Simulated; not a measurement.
Species: Al. Configuration: [Ne] 3p1 3d2 (not the ground configuration).

Calculated with a radial shooting solver on a logarithmic mesh with Libxc functionals: scalar-relativistic Kohn-Sham, r2SCAN, spin-unpolarised, spherical densities, finite nucleus; meta-GGA in the generalised Kohn-Sham scheme; Fermi nuclear charge, rms radius 3.061 fm.

Energy parts (hartree):
total: -241.98267
kinetic: 242.44059
electron-nucleus: -574.69542
Hartree: 108.51916
exchange-correlation: -18.24700

Orbitals (lengths in bohr, moments of r in powers of bohr; r(90%) holds 90 % of the orbital's charge):
| orbital | occ. | eigenvalue (hartree) | r(90%) | <r^4> |
|---|---|---|---|---|
| 1s | 2 | -56.32861 | 0.215 | 0.0009855 |
| 2s | 2 | -4.49747 | 0.982 | 0.3979 |
| 2p | 6 | -3.01631 | 1.01 | 0.4613 |
| 3s | 0 | -0.47763 | 3.54 | 66.52 |
| 3p | 1 | -0.25821 | 4.42 | 161.9 |
| 3d | 2 | -0.03691 | 9.07 | 2855 |
| 4p | 0 | -0.02875 | 13.0 | 12320 |

The highest occupied level is 3d at -1.004 eV. The configuration is held as typed, so some empty levels lie below it. The density falls to 0.001 e/bohr^3 at r = 5.29 bohr. Summed over all electrons, <r^2> = 88.30 bohr^2, which gives a Langevin (diamagnetic) susceptibility term of -69.9 x 10^-6 cm^3/mol. The electron density at the nucleus is 1497 e/bohr^3 (large components only).

Run on one thread of a shared host, so times are rough (Intel(R) Xeon(R) Platinum 8488C): 0.07 s of CPU time, 0.08 s wall, 13 iterations on 2381 mesh points.
